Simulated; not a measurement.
Reactions of `[OH][InH][ZnH]`.

Computed with an electronic-structure code on PBE0-D4/def2-TZVP structures; ΔE is electronic, products minus reactants. CCSD(T)/CBS adds triple-zeta CCSD(T) − MP2 to the extrapolated MP2 energy (def2 sets, frozen cores). This one scheme is used for every species. Functionals use def2-TZVPP. B3LYP here is the variant with VWN-RPA as its local correlation; programs differ in this. Elements past krypton have def2 core potentials. For Br, In outer-core shells are correlated without core-valence functions, which leaves a few kJ/mol of doubt a bond. Scalar relativity is left out up to krypton. One conformer a species, not always the lowest.

| reaction | CCSD(T)/CBS(def2) (kJ/mol) |
| --- | --- |
| `[OH][InH][ZnH]` + `BNC` → `B[N](C)[ZnH]` + `[OH][InH2]` | 53 |
| `[OH][InH][ZnH]` + `C[SiH](O)F` → `[OH][InH][OH]` + `C[SiH](F)[ZnH]` | 150 |
| `[OH][InH][ZnH]` + `BN(C)CC` → `B[N](C)[ZnH]` + `C[CH2][InH][OH]` | 18 |
| `[OH][InH][ZnH]` + `C[SiH2]O` → `C[SiH2][O][ZnH]` + `[OH][InH2]` | ? |
| `[OH][InH][ZnH]` + `N=CO` → `O/C=[N]/[ZnH]` + `[OH][InH2]` | 45 |
| `[OH][InH][ZnH]` + `BC[SiH3]` → `[OH][InH2]` + `B[CH]([SiH3])[ZnH]` | ? |
| `[OH][InH][ZnH]` + H₂O → `[OH][InH][OH]` + `[ZnH2]` | ? |
| `[OH][InH][ZnH]` + HBr → `[ZnH][Br]` + `[OH][InH2]` | -89 |
| `[OH][InH][ZnH]` + HCl → `[OH][InH][Cl]` + `[ZnH2]` | -49 |
| `[OH][InH][ZnH]` + H₂S → `[OH][InH][SH]` + `[ZnH2]` | -19 |

(1) Fill in the missing values. (An estimate is asked.)

Largest T1 diagnostic: 0.017, for `[OH][InH][OH]`.

## Answers

(1) The calculation gave: `[OH][InH][ZnH]` + `C[SiH2]O` → `C[SiH2][O][ZnH]` + `[OH][InH2]`: -5.6 kJ/mol; `[OH][InH][ZnH]` + `BC[SiH3]` → `[OH][InH2]` + `B[CH]([SiH3])[ZnH]`: +39.3 kJ/mol; `[OH][InH][ZnH]` + H₂O → `[OH][InH][OH]` + `[ZnH2]`: +42.4 kJ/mol.

Wall times of runs on species here (2 to 15 atoms): PBE0-D4/def2-TZVPP single point (23 runs), 0.2 to 10 s each on 2 to 4 threads; PBE0-D4/def2-TZVP vibrational analysis (18 runs), 0.8 s to 17 min each on 2 to 4 threads, plus one NVIDIA H100 GPU for one of the runs. They ran on various AMD EPYC, Arm Neoverse and Intel Xeon processors (where recorded). Some hosts and some GPUs were shared, so the times are rough. The program was a development build.
